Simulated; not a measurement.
Reactions of `BCOC[SiH3]`.

Calculated with an electronic-structure code (gas phase, PBE0-D4/def2-TZVP geometries, no zero-point term in ΔE). CCSD(T)/CBS adds triple-zeta CCSD(T) − MP2 to the extrapolated MP2 energy (def2 sets, frozen cores). This one scheme is used for every species, atoms too. For atomizations the MP2-based limit and the directly extrapolated one differ by several kJ/mol either way, and by 10 to 25 for some Ge, Se and Sn compounds, so smaller differences from it don't rank the levels. DFT in def2-TZVPP. No spin–orbit coupling; open shells (•) take unrestricted orbitals. Spin–orbit coupling would lower the free atoms: a little for B, C, O, Si. def2 core potentials past Kr. Bonds to In are less sure, by a few kJ/mol each and by 10 to 20 or more in all where they break to atoms, as the def2 sets lack core-valence functions. Each species was taken in one conformer, which may not be the lowest. Close contacts that the SMILES don't draw, and that count in the energies: O···B 1.68 Å in `BCO`.

| reaction | PBE-D4 (eV) | ωB97M-V (eV) |
| --- | --- | --- |
| `BCOC[SiH3]` → `BOC[SiH3]` + `[CH2]` (triplet) | 2.66 | 2.58 |
| `BCOC[SiH3]` + H₂S → `[SiH3]COCS` + BH₃ | 0.43 | 0.41 |
| `BCOC[SiH3]` → `BCOC` + `[SiH2]` | 2.28 | 2.17 |
| `BCOC[SiH3]` + H₂O → `BCOCO` + SiH₄ | 0.22 | 0.19 |
| `BCOC[SiH3]` + `CO[SiH](O)O` → `CO[SiH](O)O[SiH3]` + `BCOC` | -1.12 | -1.28 |
| `BCOC[SiH3]` → B• + 2 C• + 9 H• + O• + Si• | 51.50 | 51.09 |
| `BCOC[SiH3]` + `[SiH3]N[SiH2]Cl` → `[SiH3]N([SiH3])[SiH2]Cl` + `BCOC` | -0.69 | -0.79 |
| `BCOC[SiH3]` + `CN[SiH](O)O` → `CN([SiH3])[SiH](O)O` + `BCOC` | -0.65 | -0.73 |
| `BCOC[SiH3]` + acetylene → `C#CC[SiH3]` + `BCO` | -0.93 | -0.84 |
| `BCOC[SiH3]` + `[OH][In]([OH])[OH]` → `[OH][In]([OH])[O][SiH3]` + `BCOC` | -1.06 | -1.24 |

(1) Give the CCSD(T)/CBS values in the same order. (An estimate is asked.)

Largest T1 diagnostic: 0.017, for `[OH][In]([OH])[OH]`.

Answers

(1) The calculation gave: 2.51, 0.37, 2.21, 0.27, -1.31, 50.81, -0.82, -0.75, -0.83, -1.29 eV.

Wall-clock times of runs on species here (3 to 15 atoms): PBE-D4/def2-TZVPP single point (22 runs), 0.2 to 3.5 s each on 2 to 4 threads, plus one NVIDIA H100 GPU for 2 of the runs; B97M-V/def2-TZVPP single point (18 runs), 0.55 to 13 s each on 2 to 4 threads; PBE0-D4/def2-TZVP relaxation (22 runs), 0.6 s to 2.2 min each on 2 to 4 threads, plus one NVIDIA H100 GPU for 2 of the runs; PBE0-D4/def2-TZVP vibrational analysis (18 runs), 0.8 s to 4.6 min each on 2 to 4 threads. They ran on various AMD EPYC, Arm Neoverse and Intel Xeon processors (where recorded). Some hosts and some GPUs were shared, so the times are rough. The program was a development build.
